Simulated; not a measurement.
Energy profile

The step: BHF₂ ([F][BH][F]) + CH₅N ([CH3][NH2]) → CH₄BF₂N ([CH3][NH][B]([F])[F]) + H₂; bonds formed: H2–H5; dative contacts that become bonds: B1–N6; bonds broken: B1–H2, H5–N6 (atoms numbered as in the saddle structure below).

```json
{"atom": "B1", "x (Å)": "0.0778", "y (Å)": "-1.0556", "z (Å)": "0.6631"}
{"atom": "H2", "x (Å)": "1.5303", "y (Å)": "-1.1068", "z (Å)": "0.6586"}
{"atom": "F3", "x (Å)": "-0.3083", "y (Å)": "-1.8773", "z (Å)": "-0.3329"}
{"atom": "F4", "x (Å)": "-0.2804", "y (Å)": "-1.3710", "z (Å)": "1.9252"}
{"atom": "H5", "x (Å)": "1.2070", "y (Å)": "-0.1519", "z (Å)": "0.4977"}
{"atom": "N6", "x (Å)": "-0.0004", "y (Å)": "0.4543", "z (Å)": "0.3520"}
{"atom": "C7", "x (Å)": "-0.4035", "y (Å)": "0.9338", "z (Å)": "-0.9578"}
{"atom": "H8", "x (Å)": "-0.3206", "y (Å)": "1.0168", "z (Å)": "1.1283"}
{"atom": "H9", "x (Å)": "-0.0845", "y (Å)": "1.9672", "z (Å)": "-1.1043"}
{"atom": "H10", "x (Å)": "-1.4856", "y (Å)": "0.8723", "z (Å)": "-1.1048"}
{"atom": "H11", "x (Å)": "0.0681", "y (Å)": "0.3181", "z (Å)": "-1.7251"}
```

Electronic energies by CCSD(T) at an estimated basis limit (MP2 extrapolated from triple and quadruple zeta, plus CCSD(T) − MP2 in triple zeta), on PBE0-D4/def2-TZVP structures; CH6BF2N, singlet; no counterpoise correction. Basis: def2-TZVPP and def2-QZVPP; cores frozen in the correlated methods. Extrapolation: Hartree–Fock as exp(−7.88 √X), correlation as X^−2.97.

Q: Give the profile in kcal/mol, counted from the separated reactants. (An estimate is asked for; the value comes from the calculation.)

A: By the calculation:
```
                                                                                                                               point  kcal/mol
separated: BHF2 (linked as [F][BH][F]; B1, H2, F3, F4; singlet) + CH5N (linked as [CH3][NH2]; H5, N6, C7, H8, H9, H10, H11; singlet)      0.00
                                                                                                                     start structure    -23.47
                                                                                                                              saddle     22.32
                                                                                                                       end structure    -24.02
           separated: CH4BF2N (linked as [CH3][NH][B]([F])[F]; B1, F3, F4, N6, C7, H8, H9, H10, H11; singlet) + H2 (H2, H5; singlet)    -23.39
```

No T1 diagnostic of these runs exceeds 0.014.

The step is the kind of exchange with an N–H group that builds nitride films in atomic layer and chemical vapour deposition.

For scale, one of the runs: CCSD(T)/def2-TZVPP, 239 basis functions, launched by `dft run in.yaml --threads 4 --pin off --events-out ev --progress --plain --max-ram 9574MiB`. The run took 2.9 min on 4 CPU threads of an Arm Neoverse V1 (shared host), with 5 GiB of host memory at its peak.
